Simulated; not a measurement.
Question: Charge is removed step by step from the 4d down level of the rutherfordium ion Rf+, starting from [Kr] 4d(up 5, down 5) 4f14 5s2 5p6 5d10 5f14 6s2 6p6 6d1 7s2. Calculated with a radial shooting solver on a logarithmic mesh with Libxc functionals: scalar-relativistic Kohn-Sham, LDA (Slater exchange, Perdew-Wang correlation), spin-polarised, spherical densities, finite nucleus; open shells are filled with parallel spins first (spin-orbit coupling, left out, can overturn this in heavy ions); Fermi nuclear charge, rms radius 5.95 fm (estimated from 0.836 A^(1/3) + 0.57 fm). At the starting occupation the eigenvalue is -1166.0 eV. Estimate the energy to remove one whole electron from this level, the eigenvalue at the end, and how far E(n) bends from a straight line.

Answer: Delta-SCF 1182.7 eV; final eigenvalue -1205.2 eV; the deviation from the straight line is -4.888 eV at 0.5 electron removed, the largest on the grid computed. Slater's transition state (half an electron removed) gives 1185.3 eV. Integrating minus the eigenvalue over the occupation (Janak's theorem) gives 1185.4 eV. In this scalar-relativistic scheme the density is built from large components alone, so the theorem holds only approximately. The mean slope of the eigenvalue, de/dn, is 39.1 eV per electron.

Timing: 5 timed runs behind this needed 0.47 s of wall time each, on one thread (processor not recorded).
